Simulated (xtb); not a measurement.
Here is a job for xtb.
```
$ xtb mol.xyz --gfn 2 --chrg 1 --vomega --json

# file mol.xyz
3

Sb     0.37750143    -0.02033636     0.45805429
Cl     0.77066814     0.35397311    -1.77453146
Cl    -1.90317243    -0.29296404     0.40036859
```

**Question.** What does this run give for the vertical ionisation energy (with the method's empirical shift), vertical electron affinity (with the method's empirical shift)?

**Answer.** 
- vertical ionisation energy (with the method's empirical shift): 16.53 eV
- vertical electron affinity (with the method's empirical shift): 7.63 eV
